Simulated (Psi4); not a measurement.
C6H11O (SMILES [CH2]C(=O)CC(C)C), doublet (typed; the unrestricted solution is spin-contaminated), at a GFN2-xTB geometry; MP2/STO-3G in Psi4.

A correct input:

Input for Psi4:
```
memory 2 GB

molecule {
0 2
C     2.20591404   -0.44031400   -0.45736849
C     1.09196265    0.41268942   -0.33583232
O     0.74406726    1.18356321   -1.23663528
C     0.33877984    0.38585523    0.98522440
C    -1.05395983   -0.24932639    0.79482052
C    -1.93197516    0.63147546   -0.08384838
C    -0.94128819   -1.65817365    0.21568997
H     2.84814120   -0.34666925   -1.31626420
H     2.53069654   -1.06534200    0.35393873
H     0.20910406    1.41361474    1.32870449
H     0.90023319   -0.17200020    1.73410466
H    -1.50758209   -0.31944056    1.79155030
H    -2.87003799    0.13169946   -0.31408151
H    -2.15062661    1.57484584    0.41159759
H    -1.41826622    0.85243457   -1.01942306
H    -0.56382848   -1.62273750   -0.80360340
H    -0.26927935   -2.27087201    0.81307424
H    -1.91769218   -2.13727504    0.20137047
}

set {
  basis sto-3g
  reference uhf
}

energy('mp2')
print_variables()
```

It converges to -304.97347 Eh.

Edit:
```diff
-memory 2 GB
+memory 20 MB
```

Question: Predict the outcome of the edited job.

Answer: The memory is far too small. The program stops before any SCF cycle: `psi4.driver.p4util.exceptions.ValidationError: set_memory(): Requested 19.1 MiB (20.0 MB); minimum 250 MiB (263 MB). Please, sir, I want some more.`.

Edit:
```diff
 molecule {
-0 2
+0 4
```

Question: What does the program do after this edit?

Answer: The multiplicity was typed as 4. The run ends without an error, but with the wrong result: -304.81212 Eh against -304.97347 Eh for the correct input (101.2 kcal/mol). Signs: <S^2> 3.77 in place of 1.06; MP2 correlation energy -0.2933 Eh in place of -0.3168 Eh.

Edit:
```diff
-energy('mp2')
+Energy('mp2')
 print_variables()
```

Question: Predict the outcome of the edited job.

Answer: The driver's name is misspelt. The program stops before any SCF cycle: `NameError: name 'Energy' is not defined`.
